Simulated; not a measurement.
Values are calculated unless marked as measured or tabulated.
Ionisation ladder of francium, from Fr XXIII to Fr XLIV. Each ion is in the ground configuration listed by NIST, and IE = E(next ion) - E(this ion). Level of theory: scalar-relativistic Kohn-Sham, LDA (Slater exchange, VWN5 correlation), spin-polarised, spherical densities, finite nucleus; open shells are filled with parallel spins first (spin-orbit coupling, left out, can overturn this in heavy ions); Fermi nuclear charge, rms radius 5.6951 fm (a radial shooting solver on a logarithmic mesh with Libxc functionals).

[
 {"species": "Fr XXIII", "configuration": "[Kr] 4d10 4f14 5s2 5p3", "IE, Delta-SCF (eV)": "616.77", "-e(HOMO) (eV)": "602.54", "HOMO": "5p up", "IE, NIST (eV)": "620", "kind": "theory", "error (eV)": "-3.2"},
 {"species": "Fr XXIV", "configuration": "[Kr] 4d10 4f14 5s2 5p2", "IE, Delta-SCF (eV)": "646.11", "-e(HOMO) (eV)": "631.87", "HOMO": "5p up", "IE, NIST (eV)": "690", "kind": "theory", "error (eV)": "-43.9"},
 {"species": "Fr XXV", "configuration": "[Kr] 4d10 4f14 5s2 5p1", "IE, Delta-SCF (eV)": "675.37", "-e(HOMO) (eV)": "661.23", "HOMO": "5p up", "IE, NIST (eV)": "720", "kind": "theory", "error (eV)": "-44.6"},
 {"species": "Fr XXVI", "configuration": "[Kr] 4d10 4f14 5s2", "IE, Delta-SCF (eV)": "799.78", "-e(HOMO) (eV)": "784.50", "HOMO": "5s", "IE, NIST (eV)": "810", "kind": "theory", "error (eV)": "-10.2"},
 {"species": "Fr XXVII", "configuration": "[Kr] 4d10 4f14 5s1", "IE, Delta-SCF (eV)": "834.23", "-e(HOMO) (eV)": "818.84", "HOMO": "5s up", "IE, NIST (eV)": "850", "kind": "theory", "error (eV)": "-15.8"},
 {"species": "Fr XXVIII", "configuration": "[Kr] 4d10 4f14", "IE, Delta-SCF (eV)": "964.28", "-e(HOMO) (eV)": "937.07", "HOMO": "4f", "IE, NIST (eV)": "910", "kind": "theory", "error (eV)": "+54.3"},
 {"species": "Fr XXIX", "configuration": "[Kr] 4d10 4f13", "IE, Delta-SCF (eV)": "1019.9", "-e(HOMO) (eV)": "992.16", "HOMO": "4f down", "IE, NIST (eV)": "980", "kind": "theory", "error (eV)": "+39.9"},
 {"species": "Fr XXX", "configuration": "[Kr] 4d10 4f12", "IE, Delta-SCF (eV)": "1076.6", "-e(HOMO) (eV)": "1048.3", "HOMO": "4f down", "IE, NIST (eV)": "1040", "kind": "theory", "error (eV)": "+36.6"},
 {"species": "Fr XXXI", "configuration": "[Kr] 4d10 4f11", "IE, Delta-SCF (eV)": "1134.3", "-e(HOMO) (eV)": "1105.5", "HOMO": "4f down", "IE, NIST (eV)": "1110", "kind": "theory", "error (eV)": "+24.3"},
 {"species": "Fr XXXII", "configuration": "[Kr] 4d10 4f10", "IE, Delta-SCF (eV)": "1193.0", "-e(HOMO) (eV)": "1163.8", "HOMO": "4f down", "IE, NIST (eV)": "1180", "kind": "theory", "error (eV)": "+13.0"},
 {"species": "Fr XXXIII", "configuration": "[Kr] 4d10 4f9", "IE, Delta-SCF (eV)": "1252.7", "-e(HOMO) (eV)": "1223.0", "HOMO": "4f down", "IE, NIST (eV)": "1250", "kind": "theory", "error (eV)": "+2.7"},
 {"species": "Fr XXXIV", "configuration": "[Kr] 4d10 4f8", "IE, Delta-SCF (eV)": "1313.4", "-e(HOMO) (eV)": "1283.3", "HOMO": "4f down", "IE, NIST (eV)": "1320", "kind": "theory", "error (eV)": "-6.6"},
 {"species": "Fr XXXV", "configuration": "[Kr] 4d10 4f7", "IE, Delta-SCF (eV)": "1389.7", "-e(HOMO) (eV)": "1358.6", "HOMO": "4f up", "IE, NIST (eV)": "1380", "kind": "theory", "error (eV)": "+9.7"},
 {"species": "Fr XXXVI", "configuration": "[Kr] 4d10 4f6", "IE, Delta-SCF (eV)": "1453.3", "-e(HOMO) (eV)": "1421.7", "HOMO": "4f up", "IE, NIST (eV)": "1460", "kind": "theory", "error (eV)": "-6.7"},
 {"species": "Fr XXXVII", "configuration": "[Kr] 4d10 4f5", "IE, Delta-SCF (eV)": "1517.9", "-e(HOMO) (eV)": "1485.9", "HOMO": "4f up", "IE, NIST (eV)": "1530", "kind": "theory", "error (eV)": "-12.1"},
 {"species": "Fr XXXVIII", "configuration": "[Kr] 4d10 4f4", "IE, Delta-SCF (eV)": "1583.4", "-e(HOMO) (eV)": "1550.9", "HOMO": "4f up", "IE, NIST (eV)": "1600", "kind": "theory", "error (eV)": "-16.6"},
 {"species": "Fr XXXIX", "configuration": "[Kr] 4d10 4f3", "IE, Delta-SCF (eV)": "1649.9", "-e(HOMO) (eV)": "1617.0", "HOMO": "4f up", "IE, NIST (eV)": "1670", "kind": "theory", "error (eV)": "-20.1"},
 {"species": "Fr XL", "configuration": "[Kr] 4d10 4f2", "IE, Delta-SCF (eV)": "1717.3", "-e(HOMO) (eV)": "1683.9", "HOMO": "4f up", "IE, NIST (eV)": "1740", "kind": "theory", "error (eV)": "-22.7"},
 {"species": "Fr XLI", "configuration": "[Kr] 4d10 4f1", "IE, Delta-SCF (eV)": "1785.6", "-e(HOMO) (eV)": "1751.8", "HOMO": "4f up", "IE, NIST (eV)": "1810", "kind": "theory", "error (eV)": "-24.4"},
 {"species": "Fr XLII", "configuration": "[Kr] 4d10", "IE, Delta-SCF (eV)": "2137.1", "-e(HOMO) (eV)": "2106.5", "HOMO": "4d", "IE, NIST (eV)": "2119", "kind": "theory", "error (eV)": "+18.1"},
 {"species": "Fr XLIII", "configuration": "[Kr] 4d9", "IE, Delta-SCF (eV)": "2201.7", "-e(HOMO) (eV)": "2170.9", "HOMO": "4d down", "IE, NIST (eV)": "2182", "kind": "theory", "error (eV)": "+19.7"},
 {"species": "Fr XLIV", "configuration": "[Kr] 4d8", "IE, Delta-SCF (eV)": "2266.8", "-e(HOMO) (eV)": "2235.7", "HOMO": "4d down", "IE, NIST (eV)": "2247", "kind": "theory", "error (eV)": "+19.8"}
]

Reference values: NIST Atomic Spectra Database (exp. = measured, semi-emp. = semi-empirical, theory = theoretical value adopted there). The ionisation energy per charge of the ion left behind rises most, in proportion, at Fr XLII ([Kr] 4d10), from 43.551 to 50.884 eV. Open shells are spherical and high-spin; term and fine-structure splittings are not resolved. Spin-orbit splitting is averaged out at the scalar-relativistic level.

Timing: 23 timed runs behind this needed 0.18 to 0.28 s of wall time each (median 0.22 s), on one thread (processor not recorded).
